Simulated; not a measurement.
`[CH3][Ga]([F])[SiH3]`, 10 atoms. Charge 0, multiplicity 1. Correlated methods include outer-core shells of Ga, which these sets cover unevenly. Scalar relativity is left out up to krypton. All runs use 4 threads of a server CPU on a shared host. Correlated methods freeze the cores.

Question: How many basis functions does each run have, and how long does it take? RHF-CCSD(T)/def2-SVP energy; RKS PBE0-D4/def2-TZVP frequencies; RKS PBE0-D4/def2-TZVP relaxation (5 steps); RHF-CCSD(T)/def2-TZVPP energy; RKS r2SCAN-D4/def2-TZVPP energy and forces; RKS PBE0-D4/def2-SVP energy; RKS ωB97M-V/def2-SVP energy; direct RPA on PBE orbitals/def2-TZVPP energy; RKS SPW92/def2-TZVPP energy; RHF-MP2/def2-QZVPP energy; RKS PBE0-D4/def2-QZVPP energy; RKS ωB97M-V/def2-QZVPP energy. (An estimate is asked.)

Answer: The calculation gave: Other jobs shared the machine, so times are rough.

```json
{"level": "RKS SPW92/def2-TZVPP", "job": "energy", "functions": "236", "wall time": "1.2 s", "peak host memory (GiB)": "0.29"}
{"level": "RKS PBE0-D4/def2-SVP", "job": "energy", "functions": "108", "wall time": "1.4 s", "peak host memory (GiB)": "0.23"}
{"level": "RKS r2SCAN-D4/def2-TZVPP", "job": "energy and forces", "functions": "236", "wall time": "4.7 s", "peak host memory (GiB)": "0.33"}
{"level": "direct RPA on PBE orbitals/def2-TZVPP", "job": "energy", "functions": "236", "wall time": "5 s", "peak host memory (GiB)": "0.55"}
{"level": "RKS ωB97M-V/def2-SVP", "job": "energy", "functions": "108", "wall time": "6 s", "peak host memory (GiB)": "0.35"}
{"level": "RHF-CCSD(T)/def2-SVP", "job": "energy", "functions": "108", "wall time": "6 s", "peak host memory (GiB)": "0.48"}
{"level": "RKS PBE0-D4/def2-QZVPP", "job": "energy", "functions": "453", "wall time": "9.5 s", "peak host memory (GiB)": "1.7"}
{"level": "RKS PBE0-D4/def2-TZVP", "job": "relaxation (5 steps)", "functions": "183", "wall time": "19 s", "peak host memory (GiB)": "0.48"}
{"level": "RHF-MP2/def2-QZVPP", "job": "energy", "functions": "453", "wall time": "22 s", "peak host memory (GiB)": "2.4"}
{"level": "RKS ωB97M-V/def2-QZVPP", "job": "energy", "functions": "453", "wall time": "22 s", "peak host memory (GiB)": "2"}
{"level": "RKS PBE0-D4/def2-TZVP", "job": "frequencies", "functions": "183", "wall time": "2.2 min", "peak host memory (GiB)": "0.49"}
{"level": "RHF-CCSD(T)/def2-TZVPP", "job": "energy", "functions": "236", "wall time": "2.5 min", "peak host memory (GiB)": "4.2"}
```
